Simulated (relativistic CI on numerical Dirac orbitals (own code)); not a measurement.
**Sensitivity of the levels of Pa30+ to α and to the nuclear radius**

Method of calculation: Dirac-Coulomb-Breit CI, KLI orbitals optimised for each configuration, derivatives by finite differences, unscaled Slater integrals, QED left out (own radial code, finite nucleus).

Configurations in the expansion (outside the closed core [Kr] 4d10): 4f14 5s, 4f14 5p, 4f13 5s2, 4f14 5d, 4f12 5s 5p2, 4f14 5f, 4f13 5s 5p, 4f13 5p2. Levels of other configurations are missing.

With x = (α/α₀)² − 1 an excitation energy changes as ω = ω₀ + qx; K = 2q/ω₀ is the relative enhancement. Terms are leading LS components, so labels can repeat. The field-shift factor is F = δν/δ⟨r²⟩ for the transition from the lowest level.

Lowest level 4f14 5s 2S_1/2.

| Level | ω₀ (cm⁻¹) | q (cm⁻¹) | K | F (GHz/fm²) |
| --- | --- | --- | --- | --- |
| 4f14 5p 2P°_1/2 | 540299 | 124700 | 0.462 | -2850 |
| 4f14 5p 2P°_3/2 | 1086051 | 880100 | 1.62 | -3180 |
| 4f13 5s2 2F°_7/2 | 1103772 | -1.235e+06 | -2.24 | 3310 |
| 4f13 5s2 2F°_5/2 | 1188315 | -1.157e+06 | -1.95 | 3320 |
| 4f13 5s 5p 4D_7/2 | 1579827 | -1.122e+06 | -1.42 | 480 |
| 4f13 5s 5p 2G_7/2 | 1619880 | -1.104e+06 | -1.36 | 462 |
| 4f13 5s 5p 2G_9/2 | 1621334 | -1.11e+06 | -1.37 | 469 |
| 4f13 5s 5p 2D_5/2 | 1625384 | -1.108e+06 | -1.36 | 463 |
| 4f13 5s 5p 4G_5/2 | 1666512 | -1.044e+06 | -1.25 | 487 |
| 4f13 5s 5p 2G_7/2 | 1707903 | -1.031e+06 | -1.21 | 472 |
| 4f13 5s 5p 2D_5/2 | 1708482 | -1.025e+06 | -1.2 | 471 |
| 4f13 5s 5p 4F_3/2 | 1713275 | -1.027e+06 | -1.2 | 472 |
| 4f14 5d 2D_3/2 | 1922201 | 917800 | 0.955 | -3160 |

At this charge energies of transitions that change n are usually good to better than 1 %, and those within a shell (Δn = 0) to a few per cent.
